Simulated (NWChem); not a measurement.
System: CH6BF2N; SMILES of its parts FB(C)F.N

```xyz
11

B      0.1670    -0.1078     0.0000
F      0.8696     0.2146     1.1491
F      0.8696     0.2146    -1.1491
C     -0.5299    -1.5457     0.0000
H      0.2529    -2.3214     0.0000
H     -1.1523    -1.7250    -0.8928
H     -1.1523    -1.7250     0.8928
N     -1.0456     1.0688     0.0000
H     -1.6339     0.9952    -0.8300
H     -0.5973     1.9869     0.0000
H     -1.6339     0.9952     0.8300
```
Atoms are numbered in this order, from 1.

Results from NWChem. Pople sets run with spherical d functions. All runs use the structure optimised with PBE0/def2-SVP. GIAO values for the isolated, static molecule; σ is the absolute isotropic shielding.

Task: Taking PBE0/def2-TZVP as the yardstick, which of these has the fewest basis functions while keeping “σ H9 (rotor mean) (ppm)” within 0.5 ppm of it: PBE0/IGLO-II; PBE0/def2-SVP; PBE0/6-31G*; PBE0/6-311G**?

Result: PBE0/def2-SVP.
```
level           basis functions  σ H9 (rotor mean) (ppm)  relative time (rough)
--------------  ---------------  -----------------------  ---------------------
PBE0/6-31G*                  82                    30.14                      1
PBE0/def2-SVP               100                    29.39                      1
PBE0/6-311G**               126                    29.65                      2
PBE0/IGLO-II                146                    29.70                      3
PBE0/def2-TZVP              191                    29.39                      8
```

The yardstick is one finite set, not the basis-set limit.
